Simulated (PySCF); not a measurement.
**3-methylpyridine (Cc1cccnc1, C6H7N)**

Cartesian coordinates in Å; atom numbers follow the order of the lines, from 1:
```xyz
14

C    -2.045    0.164    0.073
C    -0.558   -0.016    0.019
C     0.330    1.032    0.277
C     1.701    0.797    0.239
C     2.146   -0.491   -0.060
N     1.319   -1.501   -0.315
C     0.013   -1.262   -0.276
H    -2.559   -0.538   -0.600
H    -2.338    1.186   -0.207
H    -2.427   -0.020    1.091
H    -0.054    2.031    0.504
H     2.417    1.598    0.435
H     3.218   -0.712   -0.098
H    -0.643   -2.113   -0.497
```

Theory: TDDFT CAM-B3LYP/def2-TZVPD excited states, vertical, gas phase in PySCF 2.14.0. Geometry: PBE0-D3(BJ)/def2-SVP.

Question: Give the one- and two-photon strengths of the lowest singlets.

Answer: δ for parallel linear polarisation; σ at the peak of a Lorentzian of half width 0.1 eV, single beam; Ω is circular over linear.
| state | E (eV) | f | photon λ (nm) | δ (au) | σ (GM) | Ω | main |
| --- | --- | --- | --- | --- | --- | --- | --- |
| S1 | 5.01 | 0.005 | 495 | 1.21 | 0.01 | 1.49 | HOMO−1→LUMO 0.97 |
| S2 | 5.42 | 0.052 | 458 | 3.68 | 0.04 | 1.49 | HOMO→LUMO 0.77, HOMO−2→LUMO+1 0.18 |
| S3 | 5.45 | 0.002 | 455 | 0.32 | 0.00 | 1.42 | HOMO−1→LUMO+1 0.95 |
| S4 | 6.20 | 0.056 | 400 | 12.5 | 0.18 | 0.66 | HOMO→LUMO+1 0.71, HOMO−2→LUMO 0.26 |
| S5 | 6.69 | 0.002 | 370 | 13.1 | 0.21 | 1.49 | HOMO→LUMO+2 0.89 |
| S6 | 7.03 | 0.013 | 353 | 44 | 0.80 | 1.50 | HOMO−1→LUMO+2 0.67, HOMO−1→LUMO+4 0.20 |

Among these, the strongest one-photon state is S4, the strongest two-photon state S6, with a dipole change of 0.4 D (relaxed, norm of the difference vector).

Cost: the PySCF run behind this (14 atoms in its input) took 91 s (wall time) on one thread of Arm Neoverse V1. The host was shared, so the time is rough.
